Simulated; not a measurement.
Reaction (isomerisation): `C=C(C)BC` → `B/C(C)=C/C`

Calculated with an electronic-structure code (gas phase, PBE0-D4/def2-TZVP geometries, no zero-point term in ΔE). CCSD(T)/CBS is the MP2 limit (def2-TZVPP, def2-QZVPP) plus CCSD(T) − MP2 in def2-TZVPP, frozen cores. Functionals use def2-TZVPP. B3LYP here is the variant with VWN-RPA as its local correlation; programs differ in this. One conformer a species, not always the lowest.

```csv
level,ΔE (kcal/mol),difference from CCSD(T)/CBS
PBE-D4,9.2,-0.5
r2SCAN-D4,9.7,0.0
PBE0-D4,9.4,-0.3
B3LYP-D4,9.3,-0.4
ωB97X-V,9.3,-0.4
ωB97M-V,9.7,0.0
B2PLYP,9.5,-0.2
PBE,9.4,-0.3
r2SCAN,9.7,0.0
PBE0,9.6,-0.1
B3LYP,9.6,-0.1
HF/def2-TZVPP,9.7,0.0
MP2/def2-TZVPP,9.2,-0.5
SCS-MP2/def2-TZVPP,9.1,-0.6
CCSD/def2-TZVPP,9.8,0.1
CCSD(T)/def2-TZVPP,9.6,-0.1
HF/def2-QZVPP,9.7,0.0
MP2/def2-QZVPP,9.3,-0.4
SCS-MP2/def2-QZVPP,9.2,-0.5
HF/CBS(def2),9.7,0.0
MP2/CBS(def2),9.3,-0.4
CCSD/CBS(def2),10.0,0.3
CCSD(T)/CBS,9.7,0
```

Largest T1 diagnostic among the species: 0.010.

CCSD(T)/CBS has its own doubt, a few kJ/mol and more with outer-core shells, so smaller differences from it don't rank the levels.

Wall times of runs on species here (14 atoms): PBE-D4/def2-TZVPP single point (2 runs), 2.5 to 3.3 s each; CCSD(T)/def2-TZVPP single point (2 runs), 3 to 3.9 min each. They ran on 4 threads of Arm Neoverse V1 or Arm Neoverse V2. The hosts were shared, and the program was a development build.
